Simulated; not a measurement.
Harmonic frequencies (cm⁻¹) at PBE0-D4/def2-TZVP from the program: 27, 46, 59, 105, 150, 195, 254, 307, 405, 497, 517, 608, 728, 733, 777, 810, 863, 901, 914, 934, 940, 952, 958, 987, 1124, 2201, 2213, 2215, 2223, 2235, 2238, 2244, 3923.

Each molecule was computed in one conformer, which needn't be the lowest.

(1) Which molecule is it?
A. `O[SiH2][SiH2]O[SiH3]`
B. `[SiH3]O[SiH2]O[SiH3]`
C. `CN[Si](Cl)(Cl)NC`
D. `O[SiH]([SiH3])O[SiH3]`

Results:

(1) D.

Wall times of runs on species here: PBE0-D4/def2-TZVP vibrational analysis (4 runs), 2.1 to 4.2 min each. They ran on 2 to 4 threads of AMD EPYC 7R13 or Arm Neoverse V1 (where recorded), plus one NVIDIA H100 GPU for 2 of the runs. Some shared hosts and GPUs; development build.
